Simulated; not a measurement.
Reactions of `C[Si](O)(F)Cl`.

Isolated molecules relaxed with PBE0-D4/def2-TZVP; ΔE leaves out vibrations. CCSD(T)/CBS adds triple-zeta CCSD(T) − MP2 to the extrapolated MP2 energy (def2 sets, frozen cores). This one scheme is used for every species, atoms too. Open shells (•) are unrestricted, without spin–orbit coupling. Spin–orbit coupling would lower the free atoms: a little for C, Cl, F, O, Si. Elements past krypton have def2 core potentials. For Te outer-core shells are correlated without core-valence functions, so the limit isn't a true one: a few kJ/mol of doubt a bond, and 10 to 20 or more in all where bonds break to atoms. One conformer a species, not always the lowest.

| reaction | CCSD(T)/CBS(def2) (kcal/mol) |
| --- | --- |
| `C[Si](O)(F)Cl` + H₂ → `C[SiH](F)Cl` + H₂O | 23.4 |
| `C[Si](O)(F)Cl` + H₂Te → `O[Si](F)(Cl)[TeH]` + CH₄ | -9.8 |
| `C[Si](O)(F)Cl` + `CC(N)S` → `C[Si](C)(O)Cl` + `NC(F)S` | ? |
| `C[Si](O)(F)Cl` + `[OH][AlH2]` → `C[Si](F)(Cl)[O][AlH2]` + H₂O | -6.6 |
| `C[Si](O)(F)Cl` + `[SiH3]BO[SiH3]` → `O[Si](F)(Cl)O[SiH3]` + `CB[SiH3]` | ? |
| `C[Si](O)(F)Cl` + HCl → `O[Si](F)(Cl)Cl` + CH₄ | -19.8 |
| `C[Si](O)(F)Cl` → `O[SiH](F)CCl` | ? |
| `C[Si](O)(F)Cl` → C• + Cl• + F• + 4 H• + O• + Si• | 856.7 |
| `C[Si](O)(F)Cl` + NH₃ → `C[Si](N)(F)Cl` + H₂O | 10.9 |
| `C[Si](O)(F)Cl` + `C=CCC#N` → `C[Si](O)(Cl)C#N` + `C=CCF` | 45.9 |

Question: Fill in the missing values. (Best estimate.)

Answer: the program gave: `C[Si](O)(F)Cl` + `CC(N)S` → `C[Si](C)(O)Cl` + `NC(F)S`: +41.3 kcal/mol; `C[Si](O)(F)Cl` + `[SiH3]BO[SiH3]` → `O[Si](F)(Cl)O[SiH3]` + `CB[SiH3]`: +3.7 kcal/mol; `C[Si](O)(F)Cl` → `O[SiH](F)CCl`: +45.9 kcal/mol.

Largest T1 diagnostic: 0.014, for `[SiH3]BO[SiH3]`.

Wall times of runs on species here (2 to 12 atoms): PBE0-D4/def2-TZVP relaxation (23 runs), 0.15 s to 4.5 min each on 2 to 4 threads, plus one NVIDIA H100 GPU for one of the runs; PBE0-D4/def2-TZVP vibrational analysis (19 runs), 0.15 s to 3.4 min each on 2 to 4 threads. They ran on various AMD EPYC, Arm Neoverse and Intel Xeon processors (where recorded). Some hosts and some GPUs were shared, so the times are rough. The program was a development build.
